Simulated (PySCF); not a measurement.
gallium atom (Ga), doublet. Base run: B3LYP/cc-pVDZ in PySCF.

Input for PySCF:
```python
from pyscf import gto, scf, dft

mol = gto.M(
    atom='''
Ga    0.00000000    0.00000000    0.00000000
''',
    basis='cc-pvdz',
    spin=1,
    verbose=4,
)

mf = dft.UKS(mol)
mf.xc = 'b3lyp'
mf.kernel()
mf.analyze()
```

Variants of this job, named by their change:

```csv
change,ΔE vs base (eV),<S^2>,SCF cycles
base,0.00,0.752,6
charge = 1; multiplicity = 3,12.06,2.000,7
charge = 0; multiplicity = 4,4.96,3.751,6
charge = 1; multiplicity = 1,6.01,0.000,6
charge = 0; multiplicity = 6; reference = restricted open-shell,27.57,8.750,26
charge = 2; multiplicity = 2; reference = restricted open-shell,26.56,0.750,6
charge = -1; multiplicity = 1,0.93,0.000,6
charge = 2; multiplicity = 2,26.56,0.750,6
charge = 0; multiplicity = 4; reference = restricted open-shell,4.97,3.750,6
reference = restricted open-shell,0.02,0.750,6
charge = 0; multiplicity = 6,27.56,8.750,14
```

Open shells are given as the SCF converged; they aren't shown to be the lowest states, and a large step between rows can be another state.

All states are at the same geometry, so the differences are vertical. Another spin state of an ion may lie lower. Anions depend strongly on diffuse functions, and one that lies above the neutral species isn't bound at this level. A row whose <S^2> is well above S(S+1) is a mixture of spin states.
